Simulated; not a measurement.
Two members of one family (CpM(I) group 13), computed with an electronic-structure code in the gas phase; def2 core potentials for In, no spin–orbit coupling. A negative affinity means that the extra electron isn't bound at that geometry and level; within about 0.2 eV of zero the sign isn't settled. Binding counts from free atoms in the multiplicity of their measured ground term, without zero-point energy. Sets without diffuse functions give affinities that are too small. A dash marks a value that wasn't run or was left out as unsound. The structures are stationary points that may keep the symmetry of their start. Remarks come from the PBE and PBE0 runs and from stability tests at other levels; not every state was tested. A HOMO above zero means that the electron is unbound at that level and held by the basis, or that self-interaction error raises the level; the energy of removing that electron tells which. HOMO above LUMO (over both spins in singlets and doublets, within one spin in higher multiplets; at PBE or PBE0), or a gap under 0.15 eV within one spin, warns that the state may not be the lowest or that an electron is smeared out.

First: InCp* (singlet, charge 0, PBE-D4/def2-SVP geometry).

```xyz
26

In    0.6283    0.7747    2.2444
C     1.4333    1.9836   -1.1940
C     0.6637    0.9164   -0.4688
C     1.1481   -0.4022   -0.1497
C     2.5090   -0.9420   -0.4851
C     0.0564   -1.1516    0.4159
C     0.0800   -2.6104    0.7738
C    -1.1031   -0.2968    0.4456
C    -2.4912   -0.7136    0.8383
C    -0.7273    0.9809   -0.1023
C    -1.6548    2.1288   -0.3794
H     1.3272    1.8808   -2.2979
H     2.5185    1.9394   -0.9729
H     1.0814    3.0017   -0.9336
H     2.8068   -1.7686    0.1903
H     3.2955   -0.1633   -0.4237
H     2.5406   -1.3471   -1.5212
H    -0.6346   -2.8521    1.5866
H    -0.1997   -3.2476   -0.0961
H     1.0840   -2.9431    1.1034
H    -2.4854   -1.4861    1.6341
H    -3.0448   -1.1480   -0.0247
H    -3.0940    0.1393    1.2080
H    -2.5060    2.1585    0.3298
H    -2.0926    2.0605   -1.4011
H    -1.1395    3.1081   -0.3198
```

```tsv
level	HOMO (eV)	LUMO (eV)	gap (eV)	vertical IE (eV)	vertical EA (eV)	vertical triplet (eV)	binding per atom (eV)
PBE-D4/def2-SVP	-4.58	-1.24	3.34	–	–	–	4.59
PBE-D4/def2-TZVP	-4.63	-1.36	3.27	6.98	-0.33	3.35	4.54
r2SCAN-D4/def2-TZVP	-4.78	-1.14	3.63	–	–	3.24	4.43
PBE0-D4/def2-SVP	-5.51	-0.62	4.89	–	–	–	4.53
PBE0-D4/def2-TZVP	-5.52	-0.75	4.77	7.00	-0.37	3.36	4.47
```

Remarks: gap within one spin near zero at PBE or PBE0 (+1 doublet), HOMO above zero (-1 doublet).

Second: GaCp* (singlet, charge 0, PBE-D4/def2-SVP geometry).

| atom | x (Å) | y (Å) | z (Å) |
| --- | --- | --- | --- |
| Ga1 | -0.7855 | -1.9414 | -0.0844 |
| C2 | 1.3082 | -0.3368 | -2.3653 |
| C3 | 0.5763 | -0.1801 | -1.0646 |
| C4 | -0.7514 | 0.3509 | -0.9009 |
| C5 | -1.6425 | 0.8412 | -2.0036 |
| C6 | -1.0378 | 0.4045 | 0.5079 |
| C7 | -2.2814 | 0.9619 | 1.1373 |
| C8 | 0.1128 | -0.0922 | 1.2160 |
| C9 | 0.2738 | -0.1403 | 2.7069 |
| C10 | 1.1106 | -0.4525 | 0.2434 |
| C11 | 2.4972 | -0.9454 | 0.5417 |
| H12 | 1.8637 | 0.5891 | -2.6305 |
| H13 | 0.6172 | -0.5503 | -3.2057 |
| H14 | 2.0502 | -1.1583 | -2.3271 |
| H15 | -2.7139 | 0.7776 | -1.7292 |
| H16 | -1.5043 | 0.2621 | -2.9383 |
| H17 | -1.4337 | 1.9058 | -2.2493 |
| H18 | -2.5195 | 0.4641 | 2.0978 |
| H19 | -2.1721 | 2.0482 | 1.3535 |
| H20 | -3.1649 | 0.8514 | 0.4769 |
| H21 | -0.6906 | -0.3229 | 3.2226 |
| H22 | 0.6742 | 0.8201 | 3.1012 |
| H23 | 0.9752 | -0.9376 | 3.0227 |
| H24 | 2.5416 | -1.5024 | 1.4987 |
| H25 | 3.2172 | -0.1004 | 0.6249 |
| H26 | 2.8794 | -1.6167 | -0.2527 |

Problem. What does the change do? Estimate second minus first.

Solution. 
| level | Δ HOMO (eV) | Δ LUMO (eV) | Δ gap (eV) | Δ vertical IE (eV) | Δ vertical EA (eV) | Δ vertical triplet (eV) | Δ binding per atom (eV) |
| --- | --- | --- | --- | --- | --- | --- | --- |
| PBE-D4/def2-SVP | -0.44 | 0.62 | 1.07 | – | – | – | 0.02 |
| PBE-D4/def2-TZVP | -0.43 | 0.61 | 1.04 | 0.49 | -0.73 | 0.87 | 0.02 |
| r2SCAN-D4/def2-TZVP | -0.46 | 0.61 | 1.07 | – | – | 0.93 | 0.02 |
| PBE0-D4/def2-SVP | -0.50 | 0.70 | 1.20 | – | – | – | 0.02 |
| PBE0-D4/def2-TZVP | -0.48 | 0.70 | 1.17 | 0.53 | -0.79 | 0.93 | 0.02 |

Remarks: gap within one spin near zero at PBE or PBE0 (+1 doublet), HOMO above zero (-1 doublet), gap within one spin near zero at PBE or PBE0 (triplet).

Wall-clock times with 26 atoms in the input: PBE-D4/def2-SVP single point (2 runs), 1.8 to 5.5 s each on 2 to 4 threads, plus one NVIDIA H100 GPU for one of the runs; PBE0-D4/def2-SVP single point (2 runs), 2 to 9.5 s each on 2 to 4 threads, plus one NVIDIA H100 GPU for one of the runs; PBE-D4/def2-TZVP single point (8 runs), 2.6 s to 1.7 min each on 2 to 4 threads, plus one NVIDIA H100 GPU for 4 of the runs; PBE-D4/def2-SVP relaxation (2 runs), 12 to 17 s each on 2 to 4 threads, plus one NVIDIA H100 GPU for one of the runs; r2SCAN-D4/def2-TZVP single point (4 runs), 2.8 s to 2.4 min each on 2 to 4 threads, plus one NVIDIA H100 GPU for 2 of the runs; PBE0-D4/def2-TZVP single point (8 runs), 2.8 s to 3.4 min each on 2 to 4 threads, plus one NVIDIA H100 GPU for 4 of the runs. They ran on 2 to 4 threads of AMD EPYC 7R13 or Arm Neoverse V2, plus one NVIDIA H100 GPU for 13 of the runs. Launch command of the longest: `dft run in.yaml --threads 4 --pin off --events-out ev --progress --plain --max-ram 6963MiB`. The times give a sense of scale, and aren't a controlled comparison. The hosts and some GPUs were shared, and the program was a development build.
